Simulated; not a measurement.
Program: an electronic-structure code.

Input file:

```yaml
accuracy: low
crystal:
  lattice:
    - [6.956189, 0.0, 0.0]
    - [0.0, 6.956189, 0.0]
    - [0.0, 0.0, 6.956189]
  atoms:
    - { symbol: O, position: [0.89038036, 0.81596962, 0.18581049] }
    - { symbol: H, position: [0.86837848, 0.82018096, 0.05297112] }
    - { symbol: H, position: [0.98211229, 0.70722881, 0.21648394] }
    - { symbol: O, position: [0.38216388, -0.05808045, 0.3542083] }
    - { symbol: H, position: [0.34251255, -0.0999426, 0.48137888] }
    - { symbol: H, position: [0.39161359, 0.08946347, 0.38097398] }
    - { symbol: O, position: [0.32551022, 0.32142779, 0.77783961] }
    - { symbol: H, position: [0.1896096, 0.28936607, 0.78472114] }
    - { symbol: H, position: [0.37834711, 0.32158712, 0.65037452] }
    - { symbol: O, position: [0.43413023, 0.60054158, -0.02033992] }
    - { symbol: H, position: [0.49557314, 0.60042678, 0.10739333] }
    - { symbol: H, position: [0.4222213, 0.45395725, -0.08378809] }
    - { symbol: O, position: [0.27976772, 0.80119022, 0.67704322] }
    - { symbol: H, position: [0.18335073, 0.70660007, 0.64756336] }
    - { symbol: H, position: [0.34985233, 0.72237984, 0.76890124] }
    - { symbol: O, position: [0.1235998, 0.52215358, 0.25087724] }
    - { symbol: H, position: [0.23166199, 0.55230195, 0.1680407] }
    - { symbol: H, position: [0.0720061, 0.39761697, 0.2071669] }
    - { symbol: O, position: [-0.03612135, 0.11483611, 0.65187304] }
    - { symbol: H, position: [-0.10737696, 0.1409457, 0.7733888] }
    - { symbol: H, position: [0.06381752, 0.0190689, 0.70330272] }
    - { symbol: O, position: [0.87160342, 0.26090031, 1.02659183] }
    - { symbol: H, position: [0.86568977, 0.35681969, 0.91004877] }
    - { symbol: H, position: [0.73482338, 0.21467167, 1.03717489] }
    - { symbol: Ca, position: [0.72274024, 0.92666273, 0.45632925] }
    - { symbol: Cl, position: [0.62519029, 0.27170505, 0.44036217] }
    - { symbol: Cl, position: [0.85463646, 0.62723697, 0.72349605] }
basis:
  ecutwfc: 420.0
kpoints:
  mp_grid: { grid: [1, 1, 1] }
hamiltonian:
  xc: pbe
  dispersion: d3bj
scf:
  occupations: { method: fermi_dirac, width: 0.05 }
  lower_state_search: "off"
  max_iter: 61
md:
  timestep: 0.5
  n_steps: 25
  ensemble: nvt_nose_hoover
  temperature: 700.0
  initial_velocities: maxwell_boltzmann
  seed: 765483
  nose_hoover: { tau: 100.0, chain_length: 3 }
  masses: [{ species: O, mass: 0.0 }]
```

Launched with:

```bash
$ dft run input.yaml --threads 1 --pin off --max-ram 3072MiB --backend cpu --events-out ev --progress --plain --runs-dir out
```

What does the program answer?

The program refused the input.

```
Error: invalid value for `md.masses[].mass`: must be finite and > 0; got 0 u
```

Time and hardware: the PBE-D3(BJ) dynamics run behind this (27 atoms in its input) lasted 0.03 s of wall time on one thread of Arm Neoverse V1. The host was shared, so the time is rough. The program was a development build.
